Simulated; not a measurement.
Computed with an electronic-structure code on PBE0-D4/def2-TZVP structures; ΔE is electronic, products minus reactants. CCSD(T)/CBS adds triple-zeta CCSD(T) − MP2 to the extrapolated MP2 energy (def2 sets, frozen cores). This one scheme is used for every species. Functionals use def2-TZVPP. For Ge outer-core shells are correlated without core-valence functions, which leaves a few kJ/mol of doubt a bond. Scalar relativity is left out up to krypton. One conformer a species, not always the lowest.

Consider the substitution at a C–Ge bond: `F[CH2][GeH3]` + `NC=O` → `O=CNCF` + GeH₄.

```csv
level,ΔE (eV)
r2SCAN-D4,0.00
r2SCAN0-D4,-0.02
PBE-QIDH,-0.02
PBE,0.02
RPA@PBE/def2-TZVPP,-0.02
HF/def2-TZVPP,-0.07
CCSD/def2-TZVPP,-0.01
HF/CBS(def2),-0.07
```

(1) What does CCSD(T)/CBS give? (Best estimate.)

Largest T1 diagnostic among the species: 0.016.

## Answers

(1) The calculation gave: +0.03 eV. The listed levels differ from it by -0.03, -0.05, -0.05, -0.01, -0.05, -0.10, -0.04, -0.10 eV.

From BLYP to BHLYP (50 % exact exchange), in def2-TZVPP and without D4, ΔE moves by −0.07 eV. Leaving LDA and LC-ωPBE aside and taking each functional with its dispersion term where it has one, the values, not all of them listed here, spread over 0.06 eV, from B97M-V to BLYP-D4. LDA lies −0.12 eV from PBE without D4.

CCSD(T)/CBS has its own doubt, a few kJ/mol and more with outer-core shells, so smaller differences from it don't rank the levels.

Wall-clock times of runs on species here (5 to 9 atoms): BLYP-D4/def2-TZVPP single point (4 runs), 0.3 to 1.9 s each; r2SCAN0-D4/def2-TZVPP single point (4 runs), 0.5 to 4.2 s each; B97M-V/def2-TZVPP single point (4 runs), 0.85 to 9 s each; PBE0-D4/def2-TZVP vibrational analysis (4 runs), 7 s to 2 min each. They ran on 2 to 4 threads of various AMD EPYC and Arm Neoverse processors (where recorded). Some hosts were shared with other jobs. The program was a development build.
